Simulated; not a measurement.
Species: Th+. Configuration: [Rn] 6d1 7s2.

Method: scalar-relativistic Kohn-Sham, LDA (Slater exchange, Perdew-Wang correlation), spin-polarised, spherical densities, finite nucleus; open shells are filled with parallel spins first (spin-orbit coupling, left out, can overturn this in heavy ions); Fermi nuclear charge, rms radius 5.7848 fm; computed with a radial shooting solver on a logarithmic mesh with Libxc functionals.

Energy parts (hartree):
total: -26419.9366
kinetic: 30751.8620
electron-nucleus: -66579.8755
Hartree: 9847.8951
exchange-correlation: -439.8182

Orbitals (lengths in bohr, moments of r in powers of bohr; r(90%) holds 90 % of the orbital's charge):
orbital  occ.  eigenvalue (hartree)       <r^4>   <1/r>  r(90%)      <r^2>
1s up       1             -4036.390   2.206e-07   117.8  0.0261  0.0002789
1s down     1             -4036.390   2.206e-07   117.8  0.0261  0.0002789
2s up       1             -748.8667  0.00003054   27.76  0.0925   0.004178
2s down     1             -748.8661  0.00003054   27.76  0.0925   0.004178
2p up       3             -627.4787  0.00002716   23.48  0.0897   0.003691
2p down     3             -627.4782  0.00002716   23.48  0.0897   0.003691
3s up       1             -187.9020    0.001080   10.25   0.224    0.02677
3s down     1             -187.9017    0.001080   10.25   0.224    0.02677
3p up       3             -153.9910    0.001266   9.041   0.234    0.02845
3p down     3             -153.9907    0.001266   9.041   0.234    0.02845
3d up       5             -123.4061   0.0009748   8.412   0.220    0.02365
3d down     5             -123.4057   0.0009748   8.412   0.220    0.02365
4s up       1             -47.41707     0.02216   4.468   0.475     0.1244
4s down     1             -47.41653     0.02216   4.468   0.475     0.1244
4p up       3             -36.32019     0.03048   3.952   0.515     0.1445
4p down     3             -36.31964     0.03048   3.952   0.515     0.1445
4d up       5             -24.77140     0.03870   3.569   0.549     0.1583
4d down     5             -24.77077     0.03870   3.569   0.549     0.1583
4f up       7             -12.39780     0.04686   3.221   0.576     0.1610
4f down     7             -12.39713     0.04686   3.221   0.576     0.1610
5s up       1             -10.67771      0.4146   1.998   0.985     0.5432
5s down     1             -10.67602      0.4146   1.998   0.985     0.5432
5p up       3              -7.28191      0.6838   1.727    1.12     0.6910
5p down     3              -7.28024      0.6837   1.727    1.12     0.6910
5d up       5              -3.62206       1.458   1.421    1.35     0.9803
5d down     5              -3.62017       1.455   1.421    1.35     0.9796
6s up       1              -1.97166       9.734  0.8597    2.17      2.613
6s down     1              -1.96378       9.641  0.8618    2.16      2.601
6p up       3              -1.13737       22.38  0.6937    2.68      3.896
6p down     3              -1.12459       22.14  0.6964    2.67      3.874
6d up       1              -0.36370       139.4  0.4482    4.25      9.245
6d down     0              -0.34712       146.5  0.4462    4.31      9.415
7s up       1              -0.38400       326.4  0.3426    5.24      15.07
7s down     1              -0.37096       343.8  0.3380    5.31      15.43

The highest occupied level is 6d up at -9.897 eV. The electron density at the nucleus is 5.703e+06 e/bohr^3 (large components only). The density falls to 0.001 e/bohr^3 at r = 5.09 bohr. Spin moment in Bohr magnetons: 1. The spin density at the nucleus is -0.597 e/bohr^3 (1s -0.026, 2s -0.234, 3s -0.021, 4s 0.118, 5s -0.113, 6s -7.012, 7s 6.691). Summed over all electrons, <r^2> = 88.75 bohr^2, which gives a Langevin (diamagnetic) susceptibility term of -70.3 x 10^-6 cm^3/mol. For comparison, the ionisation energy in NIST's Atomic Spectra Database is 12.1 eV (measured). In exact Kohn-Sham theory the highest level is minus the ionisation energy, but local and semilocal functionals leave it too shallow, through self-interaction and a potential that decays too fast; potentials with the right tail come closer.

Cost: the run behind this took 0.4 s of wall time on one thread (processor not recorded).
